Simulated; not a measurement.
The numbers below are computed, except where a source is named.
All-electron atom: Rn LIII in [Ar] 3d10 4s2 4p4.

Level of theory: non-relativistic Kohn-Sham, TPSS, spin-polarised, spherical densities, point nucleus; open shells are filled with parallel spins first (spin-orbit coupling, left out, can overturn this in heavy ions); meta-GGA in the generalised Kohn-Sham scheme; relativity is left out, which matters for an element this heavy (a radial shooting solver on a logarithmic mesh with Libxc functionals).

Energy parts (eV):
| part | energy |
|---|---|
| total | -539947.81 |
| kinetic | 539896.05 |
| electron-nucleus | -1173198.68 |
| Hartree | 100958.22 |
| exchange-correlation | -7603.39 |

Orbitals (lengths in bohr, moments of r in powers of bohr; r(max) is where P^2 peaks):
orbital  occ.  eigenvalue (eV)      <r>   r(max)
1s up       1        -90119.82  0.01759  0.01168
1s down     1        -90117.44  0.01759  0.01168
2s up       1        -17669.06  0.07370  0.06324
2s down     1        -17668.14  0.07369  0.06324
2p up       3        -17151.83  0.06221  0.04900
2p down     3        -17149.94  0.06221  0.04901
3s up       1        -6277.029   0.1812   0.1701
3s down     1        -6275.553   0.1811   0.1701
3p up       3        -6037.066   0.1719   0.1595
3p down     3        -6034.978   0.1719   0.1595
3d up       5        -5600.279   0.1491   0.1245
3d down     5        -5598.075   0.1491   0.1246
4s up       1        -3112.605   0.3508   0.3491
4s down     1        -3100.562   0.3510   0.3493
4p up       3        -3004.102   0.3458   0.3435
4p down     1        -2992.363   0.3460   0.3436

The highest occupied level is 4p down at -2992.4 eV. Virial ratio -V/T = 2.00010. The density falls to 0.001 e/bohr^3 at r = 0.88 bohr.

Time and hardware: the run behind this took 0.17 s (wall time) on one thread (processor not recorded).
